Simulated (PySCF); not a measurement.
**One molecule, a ladder of functionals, a line**

Molecule: SMILES [CH]1=CC(Cl)=[CH][GeH2]1, C4H5ClGe.

Geometry:
| atom | x (Å) | y (Å) | z (Å) |
| --- | --- | --- | --- |
| Cl1 | 1.228 | -0.416 | 0.005 |
| C2 | -0.496 | -0.511 | -0.149 |
| C3 | -1.185 | -1.665 | -0.169 |
| Ge4 | -3.055 | -1.175 | -0.359 |
| C5 | -2.561 | 0.708 | -0.389 |
| C6 | -1.224 | 0.775 | -0.265 |
| H7 | -0.710 | -2.643 | -0.090 |
| H8 | -3.929 | -1.570 | 0.844 |
| H9 | -3.707 | -1.681 | -1.657 |
| H10 | -3.190 | 1.595 | -0.479 |
| H11 | -0.648 | 1.706 | -0.245 |

GIAO shieldings (ppm, equivalent atoms averaged) in PySCF on the PBE0-D3(BJ)/def2-SVP geometry, basis pcSseg-1, gas phase, non-relativistic:

```csv
functional,exact exchange (%),σ(Cl1),σ(Ge4)
BLYP,0,618.3,1398.5
BP86,0,628.9,1409.9
PBE,0,628.6,1417.2
B3LYP,20,651.3,1442.9
mPW1PW91,25,666.9,1464.9
BHandHLYP,50,694.6,1510.9
HF,100,759.0,1622.0
```

**Question.** Fit each shielding as a line in the percentage of exact exchange.

**Answer.** σ(Cl1) = 626.6 + 1.34 x (rms 4.3 ppm); σ(Ge4) = 1407.3 + 2.13 x (rms 6.1 ppm). The functionals also differ in their semilocal parts, which the line can't hold; Hartree–Fock has no correlation at all.

**Question.** What does the line predict for PBE0 (25 %), and what does the run give?

**Answer.** σ(Cl1): 660.1 predicted, 668.5 computed; σ(Ge4): 1460.5 predicted, 1472.2 computed ppm.

Cost: 8 timed runs behind this (inputs of 11 atoms) took 13 to 43 s of wall time each (median 18 s), on one thread of various Arm Neoverse processors. Among them: HF/pcSseg-1 NMR shielding, 13 s; mPW1PW91/pcSseg-1 NMR shielding, 15 s; PBE/pcSseg-1 NMR shielding, 22 s; PBE0/pcSseg-1 NMR shielding, 43 s. Each time covers all that its run computed. The hosts were shared with other jobs, which can slow a run.
